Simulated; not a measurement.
The nuclear charge of the plutonium ion Pu+ is varied continuously with 93 electrons held in [Rn] 5f6 7s1. Calculated with a radial shooting solver on a logarithmic mesh with Libxc functionals: scalar-relativistic Kohn-Sham, PBE, spin-polarised, spherical densities, finite nucleus; open shells are filled with parallel spins first (spin-orbit coupling, left out, can overturn this in heavy ions); Fermi nuclear charge, rms radius 5.8948 fm. By the Hellmann-Feynman theorem dE/dZ = E(electron-nucleus)/Z, the electronic potential at the nucleus (averaged over a nucleus of fixed radius). The scalar-relativistic energy here is not variational (the density holds large components alone), so the two differ by a part that grows with Z.

| Z | E (hartree) | E(electron-nucleus)/Z (hartree) | HOMO | e(HOMO) (eV) | <r> HOMO (bohr) |
|---|---|---|---|---|---|
| 93.5 | -29146.5089 | -790.951 | 5f | -3.687 | 1.516 |
| 93.75 | -29347.3436 | -794.570 | 5f | -6.291 | 1.446 |
| 94 | -29549.1129 | -798.193 | 5f | -9.166 | 1.392 |
| 94.25 | -29751.8184 | -801.823 | 7s | -11.119 | 3.594 |
| 94.5 | -29955.4624 | -805.461 | 7s | -12.981 | 3.482 |
| 94.75 | -30160.0472 | -809.108 | 7s | -14.928 | 3.379 |
| 95 | -30365.5755 | -812.765 | 7s | -16.955 | 3.285 |

The central difference of E at Z = 94 is -808.950 hartree, to compare with the third column; the second derivative is -15 hartree.

Cost: 7 timed runs behind this took 0.32 to 0.33 s of wall time each (median 0.33 s), on one thread (processor not recorded).
